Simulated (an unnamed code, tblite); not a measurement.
Removing and adding an electron: Be(CCH)2 (C4H2Be). Total charge 0; singlet. Geometry: r2SCAN-D4/def2-SVP. The unnamed code, gas phase; energy differences of separate SCF runs; the oxidised species was run as a doublet alone; the reduced species was run as a doublet alone.

```xyz
7

Be   -0.001   -0.001    0.005
C     1.060    1.186    0.375
C     1.857    2.077    0.650
H     2.555    2.860    0.893
C    -1.061   -1.187   -0.368
C    -1.857   -2.076   -0.653
H    -2.553   -2.859   -0.903
```

The xTB rows come from tblite. Correlated methods freeze 4 core orbitals. In CCSD on the charge 1 doublet the largest single amplitude is 0.18, so its Hartree–Fock determinant may place the open shell otherwise than the density functionals do.

Estimate orbital energies and vertical ionisation energies and electron affinities at: GFN1-xTB; GFN2-xTB; HF/def2-TZVPP; PBE-D4/def2-TZVP; PBE-D4/def2-TZVPD; r2SCAN-D4/def2-TZVP; r2SCAN-D4/def2-TZVPD; PBE0-D4/def2-TZVP; PBE0-D4/def2-TZVPD; MP2/def2-TZVPP; CCSD/def2-TZVPP; CCSD(T)/def2-TZVPP.


| level | −HOMO (eV) | vertical IE (eV) | −LUMO (eV) | vertical EA (eV) | HOMO–LUMO gap (eV) | IE − EA (eV) | remarks |
| --- | --- | --- | --- | --- | --- | --- | --- |
| GFN1-xTB | 12.04 | 15.11 | 7.36 | 4.35 | 4.68 | 10.77 | – |
| GFN2-xTB | 10.74 | 14.28 | 6.04 | 2.39 | 4.70 | 11.89 | – |
| HF/def2-TZVPP | – | 9.30 | – | – | – | – | – |
| PBE-D4/def2-TZVP | 7.01 | 9.87 | 2.29 | – | 4.72 | – | – |
| PBE-D4/def2-TZVPD | 7.02 | – | 2.32 | -0.05 | 4.71 | – | HOMO above zero (-1 doublet) |
| r2SCAN-D4/def2-TZVP | 7.22 | 9.89 | 2.02 | – | 5.20 | – | – |
| r2SCAN-D4/def2-TZVPD | 7.23 | – | 2.03 | -0.08 | 5.20 | – | HOMO above zero (-1 doublet) |
| PBE0-D4/def2-TZVP | 8.18 | 10.14 | 1.45 | – | 6.73 | – | – |
| PBE0-D4/def2-TZVPD | 8.19 | – | 1.47 | -0.14 | 6.71 | – | HOMO above zero (-1 doublet) |
| MP2/def2-TZVPP | – | 11.18 | – | – | – | – | – |
| CCSD/def2-TZVPP | – | 10.72 | – | – | – | – | – |
| CCSD(T)/def2-TZVPP | – | 10.84 | – | – | – | – | – |

   A HOMO above zero means that the electron is unbound at that level or that self-interaction error raises the level; the energy of removing that electron tells which. Raw xTB energy differences between charge states are shifted by several eV; the methods need an empirical correction for them. A negative affinity means that the extra electron isn't bound; its size then hangs on the basis.

Timing: runs behind this (inputs of 7 atoms), wall time on Arm Neoverse V2. Of these: PBE-D4/def2-TZVP single point in the unnamed code (2 runs), 0.7 to 6 s each on 4 threads; PBE0-D4/def2-TZVPD single point in the unnamed code (2 runs), 1.4 to 10 s each on 4 threads; r2SCAN-D4/def2-TZVPD single point in the unnamed code (2 runs), 2.1 to 12 s each on 4 threads; r2SCAN-D4/def2-TZVP single point in the unnamed code (2 runs), 1.4 to 24 s each on 4 threads; CCSD(T)/def2-TZVPP single point in the unnamed code (2 runs), 15 s to 5.6 min each on 4 threads. This isn't a like-for-like benchmark. The hosts were shared with other jobs. The unnamed code was a development build.
